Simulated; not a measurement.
All-electron atom: the americium ion Am4+ in [Rn] 5f5 (the NIST ground configuration).

Calculated with a radial shooting solver on a logarithmic mesh with Libxc functionals: Dirac Kohn-Sham, revPBE, spin-unpolarised, spherical densities, finite nucleus; open shells fill j = l - 1/2 first; Fermi nuclear charge, rms radius 5.9048 fm.

Energy parts (eV):
part                       energy
total                  -829781.46
kinetic                1032924.70
electron-nucleus      -2153129.36
Hartree                 304225.60
exchange-correlation    -13802.41

Orbitals (lengths in bohr, moments of r in powers of bohr; r(max) is where P^2 peaks):
1s1/2: occ. 2; eigenvalue (eV) -125123.5; <r^2> 0.0002391; r(max) 0.007663; <r^4> 1.652e-07; <1/r> 129.8; small-component weight 1.37e-01
2s1/2: occ. 2; eigenvalue (eV) -23693.24; <r^2> 0.003502; r(max) 0.04622; <r^4> 0.00002204; <1/r> 33.07; small-component weight 3.26e-02
2p1/2: occ. 2; eigenvalue (eV) -22901.40; <r^2> 0.002392; r(max) 0.03266; <r^4> 0.00001245; <1/r> 33.07; small-component weight 3.28e-02
2p3/2: occ. 4; eigenvalue (eV) -18407.61; <r^2> 0.003553; r(max) 0.04199; <r^4> 0.00002484; <1/r> 23.65; small-component weight 2.73e-02
3s1/2: occ. 2; eigenvalue (eV) -6075.202; <r^2> 0.02267; r(max) 0.1307; <r^4> 0.0007823; <1/r> 11.99; small-component weight 1.12e-02
3p1/2: occ. 2; eigenvalue (eV) -5708.062; <r^2> 0.02028; r(max) 0.1206; <r^4> 0.0006581; <1/r> 11.91; small-component weight 1.12e-02
3p3/2: occ. 4; eigenvalue (eV) -4663.940; <r^2> 0.02635; r(max) 0.1391; <r^4> 0.001088; <1/r> 9.417; small-component weight 9.60e-03
3d3/2: occ. 4; eigenvalue (eV) -4078.622; <r^2> 0.01969; r(max) 0.1067; <r^4> 0.0006824; <1/r> 9.320; small-component weight 9.50e-03
3d5/2: occ. 6; eigenvalue (eV) -3870.614; <r^2> 0.02130; r(max) 0.1115; <r^4> 0.0007864; <1/r> 8.834; small-component weight 9.10e-03
4s1/2: occ. 2; eigenvalue (eV) -1608.783; <r^2> 0.1044; r(max) 0.2903; <r^4> 0.01561; <1/r> 5.146; small-component weight 4.13e-03
4p1/2: occ. 2; eigenvalue (eV) -1440.395; <r^2> 0.1036; r(max) 0.2858; <r^4> 0.01573; <1/r> 5.040; small-component weight 4.03e-03
4p3/2: occ. 4; eigenvalue (eV) -1163.749; <r^2> 0.1303; r(max) 0.3212; <r^4> 0.02472; <1/r> 4.184; small-component weight 3.41e-03
4d3/2: occ. 4; eigenvalue (eV) -894.9068; <r^2> 0.1286; r(max) 0.3084; <r^4> 0.02544; <1/r> 4.007; small-component weight 3.20e-03
4d5/2: occ. 6; eigenvalue (eV) -844.5496; <r^2> 0.1370; r(max) 0.3184; <r^4> 0.02876; <1/r> 3.836; small-component weight 3.05e-03
4f5/2: occ. 6; eigenvalue (eV) -490.7660; <r^2> 0.1281; r(max) 0.2688; <r^4> 0.02897; <1/r> 3.582; small-component weight 2.71e-03
4f7/2: occ. 8; eigenvalue (eV) -477.2787; <r^2> 0.1321; r(max) 0.2731; <r^4> 0.03072; <1/r> 3.517; small-component weight 2.65e-03
5s1/2: occ. 2; eigenvalue (eV) -395.1061; <r^2> 0.4392; r(max) 0.5980; <r^4> 0.2698; <1/r> 2.307; small-component weight 1.37e-03
5p1/2: occ. 2; eigenvalue (eV) -327.8752; <r^2> 0.4730; r(max) 0.6130; <r^4> 0.3183; <1/r> 2.197; small-component weight 1.27e-03
5p3/2: occ. 4; eigenvalue (eV) -259.7547; <r^2> 0.5945; r(max) 0.6850; <r^4> 0.5033; <1/r> 1.877; small-component weight 1.06e-03
5d3/2: occ. 4; eigenvalue (eV) -160.6696; <r^2> 0.7362; r(max) 0.7335; <r^4> 0.8127; <1/r> 1.659; small-component weight 8.56e-04
5d5/2: occ. 6; eigenvalue (eV) -150.4480; <r^2> 0.7867; r(max) 0.7565; <r^4> 0.9294; <1/r> 1.594; small-component weight 8.08e-04
5f5/2: occ. 5; eigenvalue (eV) -44.7786; <r^2> 1.651; r(max) 0.9296; <r^4> 5.083; <1/r> 1.114; small-component weight 4.22e-04
5f7/2: occ. 0; eigenvalue (eV) -43.4064; <r^2> 1.726; r(max) 0.9468; <r^4> 5.569; <1/r> 1.089; small-component weight 4.06e-04
6s1/2: occ. 2; eigenvalue (eV) -91.4329; <r^2> 2.043; r(max) 1.255; <r^4> 5.895; <1/r> 0.9896; small-component weight 3.50e-04
6p1/2: occ. 2; eigenvalue (eV) -70.9682; <r^2> 2.475; r(max) 1.356; <r^4> 8.824; <1/r> 0.8901; small-component weight 2.89e-04
6p3/2: occ. 4; eigenvalue (eV) -58.7807; <r^2> 3.191; r(max) 1.537; <r^4> 14.64; <1/r> 0.7641; small-component weight 2.25e-04

The highest occupied level is 5f5/2 at -44.779 eV. For comparison, the ionisation energy in NIST's Atomic Spectra Database is 50 eV (theoretical). In exact Kohn-Sham theory the highest level is minus the ionisation energy, but local and semilocal functionals leave it too shallow, through self-interaction and a potential that decays too fast; potentials with the right tail come closer. Summed over all electrons, <r^2> = 46.45 bohr^2, which gives a Langevin (diamagnetic) susceptibility term of -36.8 x 10^-6 cm^3/mol. The density falls to 0.001 e/bohr^3 at r = 3.33 bohr.

Beside tabulated values, note that spin-unpolarised runs miss the spin-polarisation part of the exchange energy of open shells.

The calculation behind this took 0.18 s on one thread (processor not recorded).
